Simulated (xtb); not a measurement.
Someone meant to run xtb with GFN2-xTB on H2BO2, charge +1, singlet, geometry from GFN2-xTB (a state made from the parent by changing its charge), atoms displaced at random by about 0.06 Å a coordinate.

xtb was given this input:
```
$ xtb mol.xyz --gfn 2 --chrg 1 --uhf 0 --hess --json

# file mol.xyz
5

O      1.17083704     0.11737135    -0.37683669
B     -0.13973760    -0.03268546    -0.07880039
O     -1.19666104    -0.00159073     0.47182669
H      1.91677575     0.02633625    -0.78893203
H     -1.99407566    -0.22080539     0.77897784
```

Output, abridged:

```
   ID    Z sym.   atoms
    1    8 O      1, 3
    2    5 B      2
    3    1 H      4, 5

           -------------------------------------------------
          |                Calculation Setup                |
           -------------------------------------------------

           -------------------------------------------------
          |                 G F N 2 - x T B                 |
           -------------------------------------------------

          ...................................................
          :                      SETUP                      :
          :.................................................:
          :  # basis functions                  14          :
          :  # atomic orbitals                  14          :
          :  # shells                            8          :
          :  # electrons                        16          :
          :  max. iterations                   250          :
          :  Hamiltonian                  GFN2-xTB          :
          :  restarted?                      false          :
          :  GBSA solvation                  false          :
          :  PC potential                    false          :
          :  electronic temp.          300.0000000     K    :
          :  accuracy                    1.0000000          :
          :  -> integral cutoff          0.2500000E+02      :
          :  -> integral neglect         0.1000000E-07      :
          :  -> SCF convergence          0.1000000E-05 Eh   :
          :  -> wf. convergence          0.1000000E-03 e    :
          :  Broyden damping             0.4000000          :
          :  net charge                          1          :
          :  unpaired electrons                  0          :
          ...................................................

 iter      E             dE          RMSdq      gap      omega  full diag
   1    -10.0945270 -0.100945E+02  0.104E+01    8.23       0.0  T
   2    -10.1055477 -0.110207E-01  0.600E+00    8.35       1.0  T
   3    -10.0976594  0.788822E-02  0.184E+00    7.77       1.0  T
   4    -10.1145367 -0.168772E-01  0.614E-01    8.34       1.0  T
   5    -10.1147559 -0.219187E-03  0.315E-01    8.40       1.0  T
   6    -10.1147586 -0.270870E-05  0.794E-02    8.40       1.0  T
   7    -10.1147668 -0.822307E-05  0.690E-02    8.34       1.0  T
   8    -10.1147931 -0.263382E-04  0.239E-02    8.38       1.9  T
   9    -10.1147967 -0.356363E-05  0.488E-03    8.37       9.2  T
[...]
         :: total energy              -9.968802420836 Eh    ::
[...]
       1    242.37    -0.53231 ( 99.82%)    -0.58843 (  0.18%)    -0.53242
   ------------------------------------------------------------------------

   temp. (K)  partition function   enthalpy   heat capacity  entropy
                                   cal/mol     cal/K/mol   cal/K/mol   J/K/mol
 298.15  VIB   1.58                  468.681      3.471      2.484
         ROT  0.258E+04              888.752      2.981     18.595
         INT  0.409E+04             1357.433      6.452     21.078
         TR   0.290E+27             1481.254      4.968     37.309
         TOT                        2838.6871    11.4200    58.3875   244.2935

       T/K    H(0)-H(T)+PV         H(T)/Eh          T*S/Eh         G(T)/Eh
   ------------------------------------------------------------------------
    298.15    0.452374E-02    0.362240E-01    0.277418E-01    0.848222E-02
   ------------------------------------------------------------------------

         :::::::::::::::::::::::::::::::::::::::::::::::::::::
         ::                  THERMODYNAMIC                  ::
         :::::::::::::::::::::::::::::::::::::::::::::::::::::
         :: total free energy          -9.960320201464 Eh   ::
         ::.................................................::
         :: total energy               -9.968802420868 Eh   ::
         :: zero point energy           0.031700290766 Eh   ::
         :: G(RRHO) w/o ZPVE           -0.023218071361 Eh   ::
         :: G(RRHO) contrib.            0.008482219404 Eh   ::
         :::::::::::::::::::::::::::::::::::::::::::::::::::::
imag cut-off (cm-1) :    5.00
 found            3  significant imaginary frequencies
 writing imag mode distorted coords to xtbhess.xyz
 for further optimization.

           -------------------------------------------------
          | TOTAL ENERGY               -9.968802420868 Eh   |
          | TOTAL ENTHALPY             -9.932578394203 Eh   |
          | TOTAL FREE ENERGY          -9.960320201464 Eh   |
          | GRADIENT NORM               0.337262622001 Eh/α |
          | HOMO-LUMO GAP               8.371019278610 eV   |
           -------------------------------------------------
########################################################################
[WARNING] Runtime exception occurred
-1- hessian_numhess: Hessian on incompletely optimized geometry!
########################################################################

normal termination of xtb
```

### Question
Why isn't this the intended calculation, and what should change?

### Answer
--hess was run on a geometry that wasn't optimised. The run ends without an error, but with the wrong result: -9.96880 Eh against -10.00488 Eh for the correct input (22.64 kcal/mol). Signs: gap 8.37 eV in place of 10.11 eV; gradient norm 0.337 Eh/bohr in place of 0.001 Eh/bohr. Mend: use --ohess.
```diff
-$ xtb mol.xyz --gfn 2 --chrg 1 --uhf 0 --hess --json
+$ xtb mol.xyz --gfn 2 --chrg 1 --uhf 0 --ohess --json
```
